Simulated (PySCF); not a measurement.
## Electron correlation in Ar⁺ (argon, charge +1)

[Ne] 3s1 3p6, 2S determinant (an excited configuration). Computed with PySCF 2.14 in x2c-QZVPPall (9s6p4d2f1g, 70 functions), with scalar relativity by spin-free X2C-1e. Frozen: 1s2; 15 electrons correlated.

```
  level  correlation energy (mhartree)
   CCSD                        -542.63
    (T)                         -43.33
CCSD(T)                        -585.96
```

Diagnostics: T1 = 0.010, D1 = 0.0315, largest double amplitude 0.203.

A double-excitation amplitude exceeds 0.15, a sign of near-degeneracy.

Cost of the coupled-cluster step: of the order of 30 core-seconds, for 15 correlated electrons.

This basis was not built for core-valence correlation, so the inner-shell part is incomplete.
